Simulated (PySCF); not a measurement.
## AtS₄⁻, singlet: molecular constants

Method: PySCF, B3LYP, basis At def2-SVPD with ECP60, S def2-SVPD (scalar-relativistic core potentials, no spin–orbit coupling, density fitting).

The structure is a saddle point with 1 imaginary mode.

```
Point group                                                                   : D4h
Bond lengths                                                                  : At–S 2.538 Å (×4)
Bond angles                                                                   : S–At–S 90.0° (×4), S–At–S 180.0° (×2)
Principal quadrupole moments (Buckingham, traceless) about the centre of mass : -11.74, -11.73, 23.47 D Å
Lowest empty level                                                            : -1.82 eV
Rotational constants                                                          : 0.04092, 0.04092, 0.02046 cm⁻¹
Principal polarisabilities                                                    : 100.9, 257.7, 257.7 bohr³
Zero-point energy (real modes)                                                : 10.0 kJ/mol
Highest occupied level                                                        : -2.26 eV
Dipole moment about the centre of mass                                        : 0.00 D
```

Harmonic modes (masses in u: At 209.987, S 31.972):
```csv
symmetry,ω (cm⁻¹),"IR (km/mol, summed over degenerate members)",μ (u)
b2u,98i,–,31.97
a2u,98,7.1,47.08
eu,145,4.8,38.20
b2g,179,0.0,31.97
b1g,270,0.0,31.97
eu,276,96.3,37.96
a1g,285,0.0,31.97
```

In D4h the vibrations span b2u + a2u + 2eu + b2g + b1g + a1g. The a1g, b1g, b2g, b2u modes carry no infrared intensity, as symmetry demands. With a centre of inversion only u modes can be infrared active and only g modes Raman active.

Charges (e); Mulliken and Löwdin values are unreliable with diffuse functions:
```csv
atom,Mulliken,Löwdin,polar tensor,Mayer order to At1
At1,1.33,0.53,0.77,–
"S2,3,4,5",-0.58,-0.38,-0.44,0.93
```

Mulliken populations on At1 (electrons outside its core potential): s 3.60, p 9.58, d 10.49.

Outer orbital energies (eV). occupied: -4.01, -3.57, -3.32, -3.32, -2.99, -2.93, -2.93, -2.26; empty: -1.82, -1.46, 2.02, 2.02.

Other isomers or separated fragments may lie lower. At this level a singlet minimum of Td symmetry lies 175 kJ/mol below this structure. The small gap makes a closed-shell description doubtful. No spin–orbit coupling is included, which matters more the heavier the element.

The final relaxation and frequency run took roughly 2.6 core-minutes on a shared host.
